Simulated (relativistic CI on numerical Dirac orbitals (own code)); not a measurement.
**Electric-dipole lines of Mc65+**

Calculated at this level of theory: Dirac-Coulomb-Breit CI, orbitals from a KLI potential per configuration, model QED (radiative potential, 1s self-energy scaled to tabulated hydrogen-like ionisation energies up to Z = 110 and extrapolated), unscaled Slater integrals (own radial code, finite nucleus).

CI space (outside the closed core [Ar] 3d10): 4s2 4p6 4d10 4f4, 4s2 4p6 4d9 4f5, 4s2 4p6 4d10 4f3 5s, 4s2 4p5 4d10 4f5, 4s2 4p6 4d10 4f2 5s2, 4s2 4p6 4d10 4f3 5p, 4s2 4p6 4d9 4f4 5s, 4s 4p6 4d10 4f5, 4s2 4p6 4d10 4f2 5s 5p, 4s2 4p6 4d10 4f3 5d, 4s2 4p6 4d9 4f3 5s2, 4s2 4p6 4d10 4f2 5s 5d, 4s2 4p6 4d10 4f2 5p2, 4s2 4p6 4d10 4f3 5f, 4s2 4p6 4d10 4f3 5g, 4s2 4p6 4d10 4f2 5p 5d, 4p6 4d10 4f6, 4s2 4p6 4d10 4f3 6s, 4s2 4p5 4d10 4f3 5s2, 4s2 4p6 4d10 4f3 6d. Levels of other configurations are missing.

| λ vac (Å) | Lower | Upper | A (s⁻¹) | E lower (eV) | E upper (eV) |
| --- | --- | --- | --- | --- | --- |
| 22.565 | 4s2 4p6 4d10 4f4 3F_2 [2] | 4s2 4p6 4d9 4f5 3D°_1 [365] | 2.06e+12 | 8.030 | 557.480 |
| 22.892 | 4s2 4p6 4d10 4f4 3H_4 [1] | 4s2 4p6 4d9 4f5 3G°_3 [291] | 3.56e+11 | 0.000 | 541.604 |
| 22.959 | 4s2 4p6 4d10 4f4 3H_4 [1] | 4s2 4p6 4d9 4f5 3G°_3 [280] | 3.11e+11 | 0.000 | 540.027 |
| 23.137 | 4s2 4p6 4d10 4f4 3F_2 [2] | 4s2 4p6 4d9 4f5 3F°_3 [304] | 3.55e+11 | 8.030 | 543.898 |
| 23.237 | 4s2 4p6 4d10 4f4 3F_2 [2] | 4s2 4p6 4d9 4f5 3G°_3 [291] | 2.92e+12 | 8.030 | 541.604 |
| 23.305 | 4s2 4p6 4d10 4f4 3F_2 [2] | 4s2 4p6 4d9 4f5 3G°_3 [280] | 2.71e+12 | 8.030 | 540.027 |
| 23.338 | 4s2 4p6 4d10 4f4 3P_0 [3] | 4s2 4p6 4d9 4f5 3D°_1 [365] | 4.39e+12 | 26.221 | 557.480 |
| 23.392 | 4s2 4p6 4d10 4f4 3H_4 [1] | 4s2 4p6 4d9 4f5 3G°_4 [217] | 1.53e+11 | 0.000 | 530.027 |
| 23.428 | 4s2 4p6 4d10 4f4 3H_4 [1] | 4s2 4p6 4d9 4f5 5G°_5 [213] | 1.31e+11 | 0.000 | 529.212 |
| 23.456 | 4s2 4p6 4d10 4f4 3H_4 [1] | 4s2 4p6 4d9 4f5 3I°_5 [209] | 6.46e+12 | 0.000 | 528.572 |
| 23.472 | 4s2 4p6 4d10 4f4 3H_4 [1] | 4s2 4p6 4d9 4f5 3H°_4 [206] | 3.69e+12 | 0.000 | 528.223 |
| 23.534 | 4s2 4p6 4d10 4f4 3H_4 [1] | 4s2 4p6 4d9 4f5 5D°_4 [197] | 1.08e+12 | 0.000 | 526.821 |
| 23.577 | 4s2 4p6 4d10 4f4 3H_4 [1] | 4s2 4p6 4d9 4f5 5D°_4 [190] | 2.68e+11 | 0.000 | 525.861 |
| 23.790 | 4s2 4p6 4d10 4f4 3F_2 [2] | 4s2 4p6 4d9 4f5 3D°_1 [212] | 2.83e+12 | 8.030 | 529.184 |
| 23.852 | 4s2 4p6 4d10 4f4 5I_5 [4] | 4s2 4p6 4d9 4f5 3F°_4 [399] | 2.42e+11 | 45.261 | 565.078 |
| 23.887 | 4s2 4p6 4d10 4f4 5I_5 [4] | 4s2 4p6 4d9 4f5 3G°_4 [396] | 3.25e+11 | 45.261 | 564.297 |
| 23.942 | 4s2 4p6 4d10 4f4 3F_2 [2] | 4s2 4p6 4d9 4f5 3F°_2 [191] | 2.91e+12 | 8.030 | 525.886 |
| 24.110 | 4s2 4p6 4d10 4f4 5I_5 [4] | 4s2 4p6 4d9 4f5 3H°_5 [378] | 5.07e+11 | 45.261 | 559.506 |
| 24.132 | 4s2 4p6 4d10 4f4 5I_5 [4] | 4s2 4p6 4d9 4f5 3H°_6 [376] | 2.36e+11 | 45.261 | 559.046 |
| 24.134 | 4s2 4p6 4d10 4f4 3H_4 [1] | 4s2 4p6 4d9 4f5 3G°_3 [178] | 2.38e+12 | 0.000 | 513.741 |
| 24.139 | 4s2 4p6 4d10 4f4 5I_4 [5] | 4s2 4p6 4d9 4f5 3G°_3 [392] | 5.51e+11 | 49.592 | 563.215 |
| 24.169 | 4s2 4p6 4d10 4f4 5I_5 [4] | 4s2 4p6 4d9 4f5 3H°_5 [370] | 2.54e+11 | 45.261 | 558.258 |
| 24.176 | 4s2 4p6 4d10 4f4 5I_5 [4] | 4s2 4p6 4d9 4f5 3H°_6 [369] | 1.33e+11 | 45.261 | 558.103 |
| 24.253 | 4s2 4p6 4d10 4f4 5I_5 [4] | 4s2 4p6 4d9 4f5 3I°_6 [361] | 1.06e+12 | 45.261 | 556.470 |
| 24.281 | 4s2 4p6 4d10 4f4 5I_5 [4] | 4s2 4p6 4d9 4f5 3I°_5 [359] | 1.66e+11 | 45.261 | 555.892 |
| 24.303 | 4s2 4p6 4d10 4f4 3L_7 [8] | 4s2 4p6 4d9 4f5 3K°_8 [393] | 3.97e+11 | 53.245 | 563.414 |
| 24.315 | 4s2 4p6 4d10 4f4 5I_4 [5] | 4s2 4p6 4d9 4f5 3H°_5 [378] | 2.93e+11 | 49.592 | 559.506 |
| 24.318 | 4s2 4p6 4d10 4f4 5F_1 [6] | 4s2 4p6 4d9 4f5 3D°_1 [388] | 8.05e+11 | 51.895 | 561.738 |
| 24.336 | 4s2 4p6 4d10 4f4 5I_5 [4] | 4s2 4p6 4d9 4f5 3H°_4 [351] | 5.64e+11 | 45.261 | 554.729 |
| 24.341 | 4s2 4p6 4d10 4f4 5I_5 [4] | 4s2 4p6 4d9 4f5 3H°_6 [350] | 2.85e+11 | 45.261 | 554.616 |
| 24.352 | 4s2 4p6 4d10 4f4 3F_2 [2] | 4s2 4p6 4d9 4f5 3D°_2 [180] | 3.14e+11 | 8.030 | 517.161 |
| 24.374 | 4s2 4p6 4d10 4f4 5I_4 [5] | 4s2 4p6 4d9 4f5 3H°_5 [370] | 2.96e+11 | 49.592 | 558.258 |
| 24.399 | 4s2 4p6 4d10 4f4 3K_6 [7] | 4s2 4p6 4d9 4f5 3I°_7 [384] | 2.01e+11 | 52.575 | 560.738 |
| 24.410 | 4s2 4p6 4d10 4f4 5I_4 [5] | 4s2 4p6 4d9 4f5 3G°_3 [366] | 4.05e+11 | 49.592 | 557.522 |
| 24.446 | 4s2 4p6 4d10 4f4 3K_6 [7] | 4s2 4p6 4d9 4f5 3I°_7 [380] | 5.94e+11 | 52.575 | 559.757 |
| 24.478 | 4s2 4p6 4d10 4f4 3L_7 [8] | 4s2 4p6 4d9 4f5 3I°_7 [380] | 2.22e+11 | 53.245 | 559.757 |
| 24.513 | 4s2 4p6 4d10 4f4 3M_8 [9] | 4s2 4p6 4d9 4f5 3L°_9 [379] | 5.47e+11 | 53.708 | 559.506 |
| 24.513 | 4s2 4p6 4d10 4f4 3K_6 [7] | 4s2 4p6 4d9 4f5 3I°_7 [371] | 2.90e+11 | 52.575 | 558.365 |
| 24.517 | 4s2 4p6 4d10 4f4 3F_2 [2] | 4s2 4p6 4d9 4f5 3G°_3 [178] | 2.58e+11 | 8.030 | 513.741 |
| 24.539 | 4s2 4p6 4d10 4f4 3L_7 [8] | 4s2 4p6 4d9 4f5 3K°_8 [372] | 3.74e+11 | 53.245 | 558.494 |
| 24.545 | 4s2 4p6 4d10 4f4 5I_4 [5] | 4s2 4p6 4d9 4f5 3H°_4 [351] | 2.93e+11 | 49.592 | 554.729 |
| 24.562 | 4s2 4p6 4d10 4f4 3M_8 [9] | 4s2 4p6 4d9 4f5 3K°_8 [372] | 1.86e+11 | 53.708 | 558.494 |
| 24.605 | 4s2 4p6 4d10 4f4 3K_6 [7] | 4s2 4p6 4d9 4f5 3I°_6 [361] | 2.05e+11 | 52.575 | 556.470 |
| 24.693 | 4s2 4p6 4d10 4f4 3I_5 [14] | 4s2 4p6 4d9 4f5 3H°_6 [389] | 2.78e+11 | 60.746 | 562.858 |
| 24.898 | 4s2 4p6 4d10 4f4 3F_4 [15] | 4s2 4p6 4d9 4f5 3G°_5 [394] | 2.85e+11 | 65.707 | 563.681 |

Terms are leading LS components. Brackets give the number of a level in order of energy, since labels repeat. The list gives strong lines, with weight on those to low levels, without lines whose two gauges differ by over a factor of 2.5, among the lowest 400 of 9864 levels, so that lines to higher ones, which can be the strongest, are missing. Levels whose partners in the same complex of configurations lie outside the list can be far off, and so can their lines. Rates are taken at the computed energies, electric ones in the length gauge.

At this charge energies of transitions that change n are usually good to better than 1 %, and those within a shell (Δn = 0) to a few per cent.

LS names give the leading component of a level, which can be under half, so a name can repeat, a term be missing and a line seem to break the LS rules.

Cost: the calculation behind this needed 15 s (wall time) on one thread (processor not recorded).
